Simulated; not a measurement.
Results at the PBE0-D4/def2-TZVP geometry: size of the dipole moment (ωB97M-V/def2-TZVPP) 2.29 D; LUMO energy (PBE/def2-TZVPP) -0.57 eV; HOMO–LUMO gap (PBE/def2-TZVPP) 5.13 eV.

Each molecule was computed in one conformer, which needn't be the lowest.

Q: Which molecule gave them?
A. `ClC1=C[SiH2]1`
B. `CN[SiH2]F`
C. `NC[SiH2]F`
D. `NC(F)[SiH3]`

A: C. The others give `NC(F)[SiH3]`: 1.24, -0.28, 6.22; `ClC1=C[SiH2]1`: 1.30, -1.48, 5.12; `CN[SiH2]F`: 2.11, -0.13, 5.84.

Wall-clock times of runs on species here: PBE0-D4/def2-TZVP vibrational analysis (4 runs), 88 s to 3.2 min each. They ran on 2 threads of various AMD EPYC and Arm Neoverse processors. Shared hosts; development build.
